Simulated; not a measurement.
Two structures of CH5Cl2Si (charge -1), closed shell, reached by relaxing down either side of one saddle point (PBE0-D4/def2-TZVPD). Energies are electronic, without zero-point energy. Computed with an electronic-structure code (basis: def2-TZVPPD and def2-QZVPPD); correlated methods freeze the cores. Extrapolation: Hartree–Fock as exp(−7.88 √X), correlation as X^−2.97. First:

```xyz
9
angstrom
Cl -1.7454 -1.7645 0.4464
C -0.5402 -0.4337 0.7347
Si 0.3379 0.2020 -0.8289
Cl 1.4124 1.7136 1.1647
H -1.0798 0.3750 1.2209
H 0.1858 -0.8198 1.4456
H -0.0413 1.5573 -1.3035
H 1.7712 -0.1557 -0.9817
H -0.3004 -0.6742 -1.8983
```

Second:

```json
{"atom": "Cl1", "x (Å)": "-1.1060", "y (Å)": "-2.2507", "z (Å)": "-0.0096"}
{"atom": "C2", "x (Å)": "-0.0653", "y (Å)": "0.3170", "z (Å)": "0.9566"}
{"atom": "Si3", "x (Å)": "0.1935", "y (Å)": "-0.0280", "z (Å)": "-0.8966"}
{"atom": "Cl4", "x (Å)": "0.5899", "y (Å)": "1.9116", "z (Å)": "1.5350"}
{"atom": "H5", "x (Å)": "-1.1250", "y (Å)": "0.3099", "z (Å)": "1.1986"}
{"atom": "H6", "x (Å)": "0.4148", "y (Å)": "-0.4526", "z (Å)": "1.5555"}
{"atom": "H7", "x (Å)": "0.9168", "y (Å)": "1.2394", "z (Å)": "-1.3313"}
{"atom": "H8", "x (Å)": "1.1953", "y (Å)": "-1.0664", "z (Å)": "-1.2484"}
{"atom": "H9", "x (Å)": "-1.0140", "y (Å)": "0.0199", "z (Å)": "-1.7598"}
```

(1) Which bonds change from the first to the second?

(2) Give the saddle point's structure and its height above each. (Judge from chemistry; the value comes from the calculation.)

T1 diagnostic: at most 0.017.

## Answers

(1) [CH₅ClSi ([SiH3][CH2][Cl]) + Cl]⁻ → [CH₅ClSi ([SiH3][CH2][Cl]) + Cl]⁻; bonds formed: C2–Cl4; bonds broken: Cl1–C2.

(2) The calculation gives: 60.1 kJ/mol above the first and 60.1 kJ/mol above the second (CCSD(T) at an estimated basis limit (MP2 extrapolated from triple and quadruple zeta, plus CCSD(T) − MP2 in triple zeta)).
| atom | x (Å) | y (Å) | z (Å) |
| --- | --- | --- | --- |
| Cl1 | -1.1322 | -2.1051 | 0.3429 |
| C2 | -0.2317 | -0.0778 | 0.8188 |
| Si3 | 0.2631 | 0.0807 | -0.9718 |
| Cl4 | 0.6471 | 1.9954 | 1.5674 |
| H5 | -1.1802 | 0.2773 | 1.1822 |
| H6 | 0.4182 | -0.5262 | 1.5494 |
| H7 | 0.9467 | 1.3606 | -1.3080 |
| H8 | 1.2080 | -1.0109 | -1.3342 |
| H9 | -0.9390 | 0.0059 | -1.8466 |

Labels in which every atom is bracketed show which atoms are joined, not bond orders.

For scale, one of the runs: CCSD(T)/def2-TZVPPD, 272 basis functions, launched by `dft run in.yaml --threads 8 --pin off --events-out ev --progress --plain --max-ram 19148MiB`. Time: 26 s of wall clock on 8 CPU threads of an AMD EPYC 9R45; the host was shared. Peak host memory: 6.6 GiB.
